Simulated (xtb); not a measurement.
C₂F₄, singlet, geometry from GFN2-xTB.

Input for xtb:
```
$ xtb mol.xyz --gfn 0 --etemp 5000 --json

# file mol.xyz
6

C     -0.00105308     0.00248000     0.66437482
C      0.00105308    -0.00248000    -0.66437482
F      0.00273819     1.10118120     1.39657234
F     -0.00717847    -1.09072435     1.40473865
F      0.00717847     1.09072435    -1.40473865
F     -0.00273819    -1.10118120    -1.39657234
```

Problem. What does this run give for the total energy (a free energy at this electronic temperature), partial charges in atom order, HOMO-LUMO gap?

Solution. 
| Quantity | Result |
|---|---|
| total energy (a free energy at this electronic temperature) | -19.617662 Ha |
| partial charges in atom order | C1 0.40, C2 0.40, F3 -0.20, F4 -0.20, F5 -0.20, F6 -0.20 |
| HOMO-LUMO gap | 4.66 eV |
